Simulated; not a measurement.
Reactions of `[Cl][GeH2][NH][SiH](Cl)Cl`.

Isolated molecules relaxed with PBE0-D4/def2-TZVP; ΔE leaves out vibrations. CCSD(T)/CBS adds triple-zeta CCSD(T) − MP2 to the extrapolated MP2 energy (def2 sets, frozen cores). This one scheme is used for every species. Functionals use def2-TZVPP. Elements past krypton have def2 core potentials. For Br, Ge, I outer-core shells are correlated without core-valence functions, which leaves a few kJ/mol of doubt a bond. Scalar relativity is left out up to krypton. One conformer a species, not always the lowest.

```json
{"reaction": "`[Cl][GeH2][NH][SiH](Cl)Cl` + `N[SiH3]` → `[SiH3]N[SiH](Cl)Cl` + `[NH2][GeH2][Cl]`", "PBE0-D4 (kJ/mol)": "-7", "CCSD/CBS(def2) (kJ/mol)": "-5", "CCSD(T)/CBS(def2) (kJ/mol)": "-5"}
{"reaction": "`[Cl][GeH2][NH][SiH](Cl)Cl` + HBr → `[Cl][GeH2][Br]` + `N[SiH](Cl)Cl`", "PBE0-D4 (kJ/mol)": "-63", "CCSD/CBS(def2) (kJ/mol)": "-56", "CCSD(T)/CBS(def2) (kJ/mol)": "-54"}
{"reaction": "`[Cl][GeH2][NH][SiH](Cl)Cl` + HCl → trichlorosilane + `[NH2][GeH2][Cl]`", "PBE0-D4 (kJ/mol)": "-27", "CCSD/CBS(def2) (kJ/mol)": "-21", "CCSD(T)/CBS(def2) (kJ/mol)": "-21"}
{"reaction": "`[Cl][GeH2][NH][SiH](Cl)Cl` + propane → `CC[SiH](Cl)Cl` + `C[NH][GeH2][Cl]`", "PBE0-D4 (kJ/mol)": "99", "CCSD/CBS(def2) (kJ/mol)": "108", "CCSD(T)/CBS(def2) (kJ/mol)": "107"}
{"reaction": "`[Cl][GeH2][NH][SiH](Cl)Cl` + `C#C[SiH](F)F` → `F[SiH](Cl)[NH][GeH2][Cl]` + `C#C[SiH](F)Cl`", "PBE0-D4 (kJ/mol)": "0", "CCSD/CBS(def2) (kJ/mol)": "1", "CCSD(T)/CBS(def2) (kJ/mol)": "1"}
{"reaction": "`[Cl][GeH2][NH][SiH](Cl)Cl` + `[OH][GeH3]` → `Cl[SiH](Cl)[O][GeH3]` + `[NH2][GeH2][Cl]`", "PBE0-D4 (kJ/mol)": "-58", "CCSD/CBS(def2) (kJ/mol)": "-62", "CCSD(T)/CBS(def2) (kJ/mol)": "-60"}
{"reaction": "`[Cl][GeH2][NH][SiH](Cl)Cl` + `N[SiH](O)O` → `O[SiH](O)N[SiH](Cl)Cl` + `[NH2][GeH2][Cl]`", "PBE0-D4 (kJ/mol)": "-6", "CCSD/CBS(def2) (kJ/mol)": "-3", "CCSD(T)/CBS(def2) (kJ/mol)": "-3"}
{"reaction": "`[Cl][GeH2][NH][SiH](Cl)Cl` + CH₃NH₂ → `C[NH][GeH2][Cl]` + `N[SiH](Cl)Cl`", "PBE0-D4 (kJ/mol)": "2", "CCSD/CBS(def2) (kJ/mol)": "3", "CCSD(T)/CBS(def2) (kJ/mol)": "3"}
{"reaction": "`[Cl][GeH2][NH][SiH](Cl)Cl` + `F[Si](F)(Cl)I` → `Cl[SiH](Cl)I` + `F[Si](F)(Cl)[NH][GeH2][Cl]`", "PBE0-D4 (kJ/mol)": "-15", "CCSD/CBS(def2) (kJ/mol)": "-15", "CCSD(T)/CBS(def2) (kJ/mol)": "-14"}
{"reaction": "`[Cl][GeH2][NH][SiH](Cl)Cl` + H₂ → dichlorosilane + `[NH2][GeH2][Cl]`", "PBE0-D4 (kJ/mol)": "51", "CCSD/CBS(def2) (kJ/mol)": "52", "CCSD(T)/CBS(def2) (kJ/mol)": "57"}
```

Largest T1 diagnostic: 0.013, for `C#C[SiH](F)F`.

Wall-clock times of runs on species here (2 to 12 atoms): PBE0-D4/def2-TZVPP single point (25 runs), 0.05 to 13 s each on 2 to 4 threads, plus one NVIDIA H100 GPU for 4 of the runs; CCSD(T)/def2-TZVPP single point (25 runs), 0.1 s to 3.6 min each on 2 to 4 threads, plus one NVIDIA H100 GPU for 8 of the runs; PBE0-D4/def2-TZVP relaxation (25 runs), 0.15 s to 1.9 min each on 2 to 4 threads, plus one NVIDIA H100 GPU for 4 of the runs; PBE0-D4/def2-TZVP vibrational analysis (20 runs), 0.15 s to 3 min each on 2 to 4 threads. They ran on various AMD EPYC, Arm Neoverse and Intel Xeon processors (where recorded). Some hosts and some GPUs were shared, so the times are rough. The program was a development build.
